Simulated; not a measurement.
The numbers below are computed, except where a source is named.
Dy V, configuration [Xe] 4f7.75 6p0.25 (fractional occupations, a model configuration).

Level of theory: Dirac Kohn-Sham, exchange-only PBE, spin-unpolarised, spherical densities, finite nucleus; open shells fill j = l - 1/2 first; Fermi nuclear charge, rms radius 5.2218 fm (a radial shooting solver on a logarithmic mesh with Libxc functionals).

Energy parts (eV):
part                  energy
total             -330893.51
kinetic            363034.23
electron-nucleus  -812618.70
Hartree            125730.97
exchange            -7039.99

Orbitals (lengths in bohr, moments of r in powers of bohr):
orbital,occ.,eigenvalue (eV),<1/r>,small-component weight
1s1/2,2,-53646.68,74.55,6.07e-02
2s1/2,2,-8975.850,17.86,1.35e-02
2p1/2,2,-8539.881,17.84,1.35e-02
2p3/2,4,-7739.746,15.62,1.25e-02
3s1/2,2,-2043.003,6.523,4.31e-03
3p1/2,2,-1852.681,6.439,4.25e-03
3p3/2,4,-1686.581,5.875,3.96e-03
3d3/2,4,-1359.142,5.756,3.84e-03
3d5/2,6,-1322.885,5.617,3.75e-03
4s1/2,2,-449.2427,2.736,1.39e-03
4p1/2,2,-374.0374,2.630,1.31e-03
4p3/2,4,-336.5454,2.437,1.20e-03
4d3/2,4,-212.4856,2.223,1.03e-03
4d5/2,6,-205.6326,2.176,1.00e-03
4f5/2,6,-56.9449,1.697,6.47e-04
4f7/2,1.75,-55.9186,1.679,6.36e-04
5s1/2,2,-95.7015,1.078,3.16e-04
5p1/2,2,-73.8259,0.9702,2.62e-04
5p3/2,4,-68.0715,0.9059,2.36e-04
5d3/2,0,-38.4369,0.6761,1.36e-04
5d5/2,0,-37.7976,0.6636,1.32e-04
6s1/2,0,-33.3457,0.4608,7.59e-05
6p1/2,0.25,-27.5085,0.4099,6.29e-05
6p3/2,0,-26.3431,0.3929,5.95e-05

The highest occupied level is 6p1/2 at -27.508 eV. The configuration is held as typed, so some empty levels lie below it. Summed over all electrons, <r^2> = 33.44 bohr^2, which gives a Langevin (diamagnetic) susceptibility term of -26.5 x 10^-6 cm^3/mol.

Cost: the calculation behind this took 0.22 s (wall time) on one thread (processor not recorded).
